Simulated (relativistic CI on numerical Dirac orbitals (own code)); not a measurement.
**One change at a time: Og⁷¹⁺**

Base calculation: Dirac-Coulomb-Breit CI, KLI orbitals optimised for each configuration, model QED (radiative potential, 1s self-energy scaled to tabulated hydrogen-like ionisation energies up to Z = 110 and extrapolated), unscaled Slater integrals.

CI space (outside the closed core [Ar] 3d10): 4s2 4p6 4d10 4f, 4s2 4p6 4d9 4f2, 4s2 4p6 4d10 5s, 4s2 4p5 4d10 4f2, 4s2 4p4 4d10 4f3, 4s2 4p6 4d10 5p, 4s2 4p6 4d9 4f 5s, 4s2 4p6 4d8 4f2 5s, 4s 4p6 4d10 4f2, 4s2 4p6 4d9 5s2, 4s2 4p6 4d10 5d, 4s2 4p6 4d9 4f 5p, 4s2 4p6 4d10 5f, 4s2 4p6 4d9 5s 5p, 4s2 4p6 4d8 4f 5s2, 4s2 4p6 4d10 5g. Levels of other configurations are missing.

Variants: (1) P86 correlation estimate; (2) Breit term removed; (3) only the first 3 configurations. Shifts of the energy above 4s2 4p6 4d10 4f 2F°_5/2, in eV, for the lowest level and the first level of each name with at least 55 % of one term (blank where a level changes its place among those of its configuration and J or its character, or is not in the variant):

```csv
Level,Base,Δ(1),Δ(2),Δ(3)
4s2 4p6 4d10 4f 2F°_5/2,0.000,0.000,0.000,0.000
4s2 4p6 4d10 4f 2F°_7/2,61.741,0.000,+1.659,-0.008
4s2 4p6 4d9 4f2 4F_3/2,416.334,+0.271,+1.536,-0.729
4s2 4p6 4d9 4f2 4K_15/2,478.826,+0.271,+4.749,-0.782
4s2 4p6 4d9 4f2 2L_17/2,487.393,+0.271,+5.611,-0.782
4s2 4p6 4d9 4f2 2K_15/2,503.976,+0.271,+4.901,-0.782
4s2 4p6 4d9 4f2 2I_13/2,506.231,+0.271,,-0.701
4s2 4p6 4d9 4f2 4K_17/2,539.966,+0.271,+6.639,-0.783
4s2 4p6 4d9 4f2 2F_7/2,544.434,+0.271,+5.116,-0.763
4s2 4p6 4d9 4f2 4I_15/2,550.716,+0.271,+6.105,-0.782
```

At this charge energies of transitions that change n are usually good to better than 1 %, and those within a shell (Δn = 0) to a few per cent.

Ionisation energy from the two ground configurations alone: base 5137.28 eV; P86 correlation estimate 5139.55 eV; Breit term removed 5140.22 eV.

LS names give the leading component of a level, which can be under half, so a name can repeat, a term be missing and a line seem to break the LS rules.

Time and hardware: 4 timed runs behind this took 0.13 to 1.2 s of wall time each, on one thread (processor not recorded).
